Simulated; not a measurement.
Reactions of ClH5OSiSn (`[SiH3][O][SnH2][Cl]`).

Program: an electronic-structure code. Geometries: PBE0-D4/def2-TZVP. ΔE: electronic, gas phase. CCSD(T)/CBS adds triple-zeta CCSD(T) − MP2 to the extrapolated MP2 energy (def2 sets, frozen cores). This one scheme is used for every species. Functionals use def2-TZVPP. Elements past krypton have def2 core potentials. For Ge, In, Sn outer-core shells are correlated without core-valence functions, which leaves a few kJ/mol of doubt a bond. Scalar relativity is left out up to krypton. One conformer a species, not always the lowest.

```
                                                                                   reaction  PBE0-D4 (kcal/mol)  CCSD(T)/CBS(def2) (kcal/mol)
               `[SiH3][O][SnH2][Cl]` + `OBN[SiH3]` → `OBN([SiH3])[SiH3]` + `[OH][SnH2][Cl]`                12.0                          13.2
`[SiH3][O][SnH2][Cl]` + `[OH][GeH]([F])[SH]` → `[OH][GeH]([F])[S][SiH3]` + `[OH][SnH2][Cl]`                 7.2                           9.8
          `[SiH3][O][SnH2][Cl]` + `[CH3][Ge][OH]` → `[CH3][Ge][O][SiH3]` + `[OH][SnH2][Cl]`                 0.9                           1.3
                      `[SiH3][O][SnH2][Cl]` + `NB(O)Cl` → `[Cl][SnH2][Cl]` + `NB(O)O[SiH3]`               -18.3                         -17.4
                                   `[SiH3][O][SnH2][Cl]` + H₂O → `[OH][SnH2][Cl]` + silanol                 4.0                           5.4
                       `[SiH3][O][SnH2][Cl]` + `NC(O)O` → `OC(O)N[SiH3]` + `[OH][SnH2][Cl]`                14.2                          15.8
                `[SiH3][O][SnH2][Cl]` + `[OH][InH2]` → `[SiH3][O][InH2]` + `[OH][SnH2][Cl]`                -1.0                          -0.7
       `[SiH3][O][SnH2][Cl]` + `O[Si](O)(Cl)Cl` → `O[Si](Cl)(Cl)O[SiH3]` + `[OH][SnH2][Cl]`                -0.9                          -0.5
```

Largest T1 diagnostic: 0.017, for `[OH][InH2]`.

Wall times of runs on species here (3 to 13 atoms): PBE0-D4/def2-TZVPP single point (19 runs), 0.2 to 6.5 s each on 2 to 4 threads, plus one NVIDIA H100 GPU for one of the runs; PBE0-D4/def2-TZVP vibrational analysis (15 runs), 0.8 s to 7.9 min each on 2 to 4 threads. They ran on various AMD EPYC, Arm Neoverse and Intel Xeon processors (where recorded). Some hosts and some GPUs were shared, and the program was a development build.
